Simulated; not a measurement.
The numbers below are computed, except where a source is named.
The astatine ion At+ inside a hard spherical wall (all orbitals vanish at R), configuration held at [Hg] 6p4 and not refilled when levels cross. Level of theory: scalar-relativistic Kohn-Sham, LDA (Slater exchange, Perdew-Wang correlation), spin-unpolarised, spherical densities, point nucleus (a radial shooting solver on a logarithmic mesh with Libxc functionals). Eigenvalues in eV, with the zero of energy where the potential of the charges vanishes at infinity; a dash marks a level that is unbound or too diffuse for the functional's potential to be trusted. A positive occupied level is held by the wall or, in an anion where self-interaction has pushed it up, behind a barrier. The pressure on the wall is -dE/dV.

R (bohr)  E (hartree)  kinetic (hartree)    e(5p)    e(5d)    e(6s)    e(6p)  e(7s, empty)  e(6d, empty)  pressure (GPa)
free      -22855.5643          26122.540  -125.93  -48.717  -28.184  -14.693        -5.497        -3.774               0
15        -22855.5643          26122.540  -125.93  -48.717  -28.184  -14.693        -5.496        -3.773        < 0.0001
10        -22855.5643          26122.540  -125.93  -48.716  -28.183  -14.693        -5.410        -3.691        0.000375
8         -22855.5640          26122.544  -125.91  -48.697  -28.166  -14.676        -4.965        -3.389          0.0234
7         -22855.5622          26122.564  -125.83  -48.623  -28.105  -14.613        -4.195        -2.926           0.180
4         -22855.1897          26124.809  -121.16  -44.158  -24.272   -9.636        17.495         8.676            94.5
2         -22836.1489          26201.245  -70.624    6.190   56.558   96.676        284.66        157.30           28000

Run times: 7 timed runs behind this took 0.16 to 0.18 s of wall time each (median 0.17 s), on one thread (processor not recorded).
